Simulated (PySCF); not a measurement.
## Frontier levels across methods

C3H9AsSi.
Numbering: `[AsH2:1][SiH2:2][CH:3]1[CH2:4][CH2:5]1` (hydrogens: H6, H7 on As1; H8, H9 on Si2; H10 on C3; H11, H12 on C4; H13, H14 on C5)

Geometry (PBE0-D3(BJ)/def2-SVP, Å), atoms numbered from 1 in this order:
```
atom  x, y, z in Å
As1    2.3897    0.2861   -0.7213
Si2    0.9269   -1.0222    0.6205
C3    -0.7829   -0.2721    0.5369
C4    -0.9879    1.2106    0.3382
C5    -1.3285    0.2646   -0.7641
H6     2.6670    1.2720    0.4091
H7     3.5821   -0.5836   -0.3391
H8     0.9299   -2.4024    0.0398
H9     1.4018   -1.1166    2.0363
H10   -1.5191   -0.7605    1.1867
H11   -0.1081    1.8517    0.2170
H12   -1.8052    1.6872    0.8861
H13   -0.6805    0.2473   -1.6467
H14   -2.3836    0.0825   -0.9854
```

Basis pcSseg-1 throughout (PySCF), one geometry. Isolated species at its PBE0-D3(BJ)/def2-SVP geometry (one conformer only). The calculation is non-relativistic, for arsenic too.

Q: How do the orbital energies, the gap and the dipole change with the method?

A: 
```tsv
method	kind	HOMO (eV)	LUMO (eV)	gap (eV)	μ (D)	SCF cycles
BLYP	GGA	-6.14	-0.35	5.78	0.97	13
B97-D	GGA	-6.28	-0.41	5.87	1.03	12
OPBE	GGA	-6.31	-0.35	5.96	1.02	12
PBE	GGA	-6.31	-0.49	5.82	0.99	12
KT3	GGA	-6.36	-0.51	5.85	0.93	12
KT2	GGA	-6.38	-0.60	5.77	0.95	12
LDA	LDA	-6.42	-0.66	5.76	0.98	13
BP86	GGA	-6.42	-0.58	5.85	1.02	12
B97-2	global hybrid	-7.15	0.32	7.47	1.04	11
B3LYP	global hybrid	-7.15	0.15	7.30	1.00	11
PBE0	global hybrid	-7.38	0.34	7.72	1.03	11
mPW1PW91	global hybrid	-7.41	0.33	7.74	1.04	11
BHandHLYP	global hybrid	-8.29	1.26	9.55	1.04	10
CAM-B3LYP	range-separated hybrid	-8.59	1.42	10.00	1.01	10
wB97X-D	range-separated hybrid	-9.14	2.09	11.23	1.05	11
HF	Hartree–Fock	-9.72	3.56	13.28	1.17	10
LC-wPBE	range-separated hybrid	-9.91	2.52	12.44	1.07	11
```

The HOMO spans 3.78 eV, from BLYP down to LC-wPBE, and the gap runs from 5.76 eV (LDA) to 13.28 eV (HF). Over the methods BLYP (0 %), B97-D (0 %), OPBE (0 %), PBE (0 %), KT3 (0 %), KT2 (0 %), LDA (0 %), BP86 (0 %), B97-2 (21 %), B3LYP (20 %), PBE0 (25 %), mPW1PW91 (25 %), BHandHLYP (50 %), HF (100 %), a straight line through the gap against the share of exact exchange rises by 0.75 eV for each 10 % (correlation coefficient 1.000). The dipole ranges from 0.93 D (KT3) to 1.17 D (HF). This basis has no diffuse functions.

Timing: 15 timed runs behind this (inputs of 14 atoms) took 5.3 to 25 s of wall time each (median 14 s), on one thread of AMD EPYC 9R45 or Arm Neoverse V2. For example: HF/pcSseg-1 NMR shielding, 5.3 s; BHandHLYP/pcSseg-1 NMR shielding, 13 s; KT2/pcSseg-1 NMR shielding, 14 s; PBE/pcSseg-1 NMR shielding, 14 s; BLYP/pcSseg-1 NMR shielding, 14 s; LC-wPBE/pcSseg-1 NMR shielding, 25 s. The times give a sense of scale, and aren't a controlled comparison. The hosts were shared with other jobs.
